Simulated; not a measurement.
The same path of H2O + H6OSi2 (12 atoms, charge 0, multiplicity 1) was run twice with different band settings. Lost on the way: Si1–O2, O10–H12. Made: Si1–O10, O2–H12.

Method: RKS revPBE-D4/def2-SVP.

Relaxed end points:

```xyz
12
Properties=species:S:1:pos:R:3
Si -0.142 0.180 0.109
O -0.323 -0.401 1.698
Si -1.456 -0.250 2.938
H -2.527 -1.299 2.790
H -0.737 -0.456 4.240
H -2.093 1.114 2.909
H 1.283 0.562 -0.132
H -1.012 1.408 -0.008
H -0.633 -0.831 -0.885
O 1.500 -2.260 0.687
H 0.806 -2.899 0.435
H 1.093 -1.822 1.463
```

```xyz
12
Properties=species:S:1:pos:R:3
Si 0.204 -0.477 -0.665
O 0.264 0.068 2.715
Si -1.248 -0.281 3.356
H -2.292 -0.498 2.281
H -1.246 -1.526 4.217
H -1.652 0.894 4.198
H 1.171 0.658 -0.544
H -1.211 -0.004 -0.479
H 0.324 -1.133 -2.016
O 0.662 -1.587 0.553
H 0.194 -2.441 0.533
H 0.589 -0.626 2.094
```

Common settings: spring 5.0 eV/Å²; optimiser quadratic models (default); start path through a guess of the saddle point; force threshold 0.03 eV/Å; iteration limit 60; end points relaxed.

| run | movable images | climbing image |
| --- | --- | --- |
| 1 | 5 | yes |
| 2 | 2 | no |

(1) What does each run give, and how far can it be trusted?

Answers

(1) Run 1: converged after 28 iterations, highest image 0.987 eV above the first end. A vibrational analysis at the climbing image gives one clearly imaginary mode, 631i cm⁻¹: a first-order saddle point.
Run 2: converged after 18 iterations, highest image 0.313 eV above the first end. No image climbed, so the highest image needn't sit at the top of the path. A band with more images between the same ends climbed to 0.99 eV, so this one has probably stepped over the top. So few images can step over the top or miss a turn of the path.
The orbitals stay closed-shell, which can raise the energy where a bond breaks towards radicals; this wasn't checked here.

Wall time of the runs: revPBE-D4/def2-SVP relaxation (2 runs, 12 atoms), 82 s to 1.8 min each; revPBE-D4/def2-SVP vibrational analysis, 2.9 min; revPBE-D4/def2-SVP path search (2 runs, 12 atoms), 2.3 to 8.3 min each. They ran on 2 threads of Intel Xeon at 2.5 GHz (Skylake/Cascade Lake). Launch command: `dft run input.yaml --threads 2 --pin off --max-ram 3072MiB --backend cpu --events-out ev --progress --plain --runs-dir out`. The times give a sense of scale, and aren't a controlled comparison. The hosts were shared, so the times are rough. The program was a development build.
